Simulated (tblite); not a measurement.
Compound: C6H9OS (doublet state).
InChI=1S/C6H9OS/c7-8-2-1-5-3-6(8)4-5/h2,5-6H,1,3-4H2/t5-,6+,8-/m1/s1

Calculated harmonic vibrations of the isolated species, GFN2-xTB (tblite), most abundant isotopes, no scaling. Errors from tens to a few hundred cm⁻¹ against measured bands are possible. Open shells enter through the occupations alone, without spin polarisation, and single modes of such species can be off by tens of per cent.

Harmonic wavenumbers (cm⁻¹): 111.2, 185.2, 271.2, 329.0, 337.2, 350.3, 395.9, 475.3, 556.3, 607.4, 720.2, 834.8, 847.2, 880.1, 891.5, 991.9, 996.3, 1007.9, 1022.6, 1051.1, 1065.7, 1089.4, 1115.9, 1123.2, 1140.2, 1180.1, 1187.8, 1222.5, 1230.4, 1247.7, 1255.0, 1297.2, 1323.1, 1447.4, 1459.3, 1477.4, 2843.9, 2928.6, 2978.3, 2990.8, 3001.2, 3002.7, 3009.9, 3012.5, 3110.8.

A = 3198, B = 1724, C = 1438 MHz; mass 129.037 u (most abundant isotopes); point group C1, symmetry number 1; spin multiplicity 2.

Q: Zero-point energy?

A: Half the sum of the wavenumbers: 29802 cm⁻¹ = 356.51 kJ/mol.

Q: Give the ideal-gas entropy at 273.15 K and 1 bar in the rigid-rotor, harmonic-oscillator model (classical rotation).

A: Translation 167.65, rotation 116.46, vibration 56.60, spin (R ln 2) 5.76: S = 346.5 J/(mol K).

Q: And Cp and H(273.15 K) − H(0)?

A: Cp = 119.30 J/(mol K), of which vibrations give 86.04 (their classical limit is 45 R = 374.2); H(273.15 K) − H(0) = 18.76 kJ/mol without the zero-point energy, 9.68 from vibrations.

Q: Which modes carry the vibrational entropy at 273.15 K?

A: 111.2 cm⁻¹: 12.88; 185.2 cm⁻¹: 8.84; 271.2 cm⁻¹: 6.02; 329.0 cm⁻¹: 4.71; 337.2 cm⁻¹: 4.55; 350.3 cm⁻¹: 4.31 J/(mol K); the other 39 give 15.29 together.

Q: How do the functions run with temperature in this model?

A: 
```json
{"T (K)": "150", "S (J/(mol K))": "291.3", "Cp (J/(mol K))": "71.3", "H − H(0) (kJ/mol)": "7.14", "G − H(0) (kJ/mol)": "-36.56", "ln q(vib)": "0.85"}
{"T (K)": "250", "S (J/(mol K))": "336.4", "Cp (J/(mol K))": "109.5", "H − H(0) (kJ/mol)": "16.12", "G − H(0) (kJ/mol)": "-67.97", "ln q(vib)": "2.19"}
{"T (K)": "298.15", "S (J/(mol K))": "357.4", "Cp (J/(mol K))": "130.1", "H − H(0) (kJ/mol)": "21.88", "G − H(0) (kJ/mol)": "-84.67", "ln q(vib)": "2.94"}
{"T (K)": "400", "S (J/(mol K))": "401.7", "Cp (J/(mol K))": "172.6", "H − H(0) (kJ/mol)": "37.33", "G − H(0) (kJ/mol)": "-123.33", "ln q(vib)": "4.69"}
{"T (K)": "600", "S (J/(mol K))": "484.7", "Cp (J/(mol K))": "236.7", "H − H(0) (kJ/mol)": "78.72", "G − H(0) (kJ/mol)": "-212.09", "ln q(vib)": "8.50"}
{"T (K)": "900", "S (J/(mol K))": "592.7", "Cp (J/(mol K))": "294.6", "H − H(0) (kJ/mol)": "159.23", "G − H(0) (kJ/mol)": "-374.20", "ln q(vib)": "14.37"}
```

q(vib) and H(0) count from the zero-point level.

Q: What must be added to the electronic energy to get the Gibbs energy at 273.15 K and 1 bar?

A: ZPE + [H(273.15 K) − H(0)] − T·S = 356.51 + 18.76 − 94.64 = 280.63 kJ/mol.

Hindered rotation and anharmonicity are outside this model. The structure is chiral; the term R ln 2 for an equal mix with its mirror image is left out.

Time and hardware: the GFN2-xTB harmonic vibrations run behind this (17 atoms in its input) took 0.49 s on one thread of Arm Neoverse V2. The host was shared with other jobs, which can slow a run.
